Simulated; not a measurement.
Question: Db2.1+, configuration [Rn] 5f14 6d2 7s(up 0.9, down 0) (fractional occupations, a model configuration). All-electron calculation, scalar-relativistic Kohn-Sham, PBEsol, spin-polarised, spherical densities, point nucleus; open shells are filled with parallel spins first (spin-orbit coupling, left out, can overturn this in heavy ions). Program: a radial shooting solver on a logarithmic mesh with Libxc functionals. Some entries of the table are withheld. Estimate them.

orbital,occ.,eigenvalue (hartree),r(max) (bohr),<1/r> (bohr^-1)
1s up,1,-5966.048,0.006168,161.9
1s down,1,-5966.047,0.006168,161.9
2s up,1,-1178.025,0.03865,38.14
2s down,1,-1178.024,0.03865,38.14
2p up,3,-919.2521,0.03477,28.72
2p down,3,-919.2505,0.03477,28.72
3s up,1,-310.0199,0.1109,13.76
3s down,1,-310.0193,0.1109,13.76
3p up,3,-240.3538,0.1176,11.19
3p down,3,-240.3532,0.1176,11.19
3d up,5,-192.9581,0.09690,10.19
3d down,5,-192.9570,0.09690,10.19
4s up,1,-85.49518,0.2457,6.023
4s down,1,-85.49376,0.2457,6.023
4p up,3,-62.92955,0.2704,5.037
4p down,3,-62.92816,0.2704,5.037
4d up,5,-44.87036,0.2728,4.530
4d down,5,-44.86873,0.2728,4.530
4f up,7,-27.20487,0.2315,4.186
4f down,7,-27.20340,0.2315,4.186
5s up,1,-21.02471,0.4949,2.818
5s down,1,-21.02168,0.4949,2.818
5p up,3,-13.67899,0.5604,2.346
5p down,3,-13.67635,0.5605,2.346
5d up,5,-7.33210,0.6210,1.983
5d down,5,-7.32918,0.6210,1.983
6s up,1,-3.79016,1.019,1.211
6s down,1,-3.77206,1.018,1.216
6p up,3,-2.04590,1.250,0.9201
6p down,3,-2.00557,1.244,0.9303
5f up,7,-1.54285,0.7223,1.463
5f down,7,-1.53234,0.7218,1.470
7s up,0.9,-0.82241,2.444,0.4656
6d up,2,-0.74768,(1),0.5879
7s down,0,-0.73805,2.449,0.4623
6d down,0,-0.67259,(2),0.5977

Answer: 
(1) 6d up r(max) (bohr): 1.764
(2) 6d down r(max) (bohr): 1.727

Run time: the calculation behind this needed 0.45 s of wall time on one thread (processor not recorded).
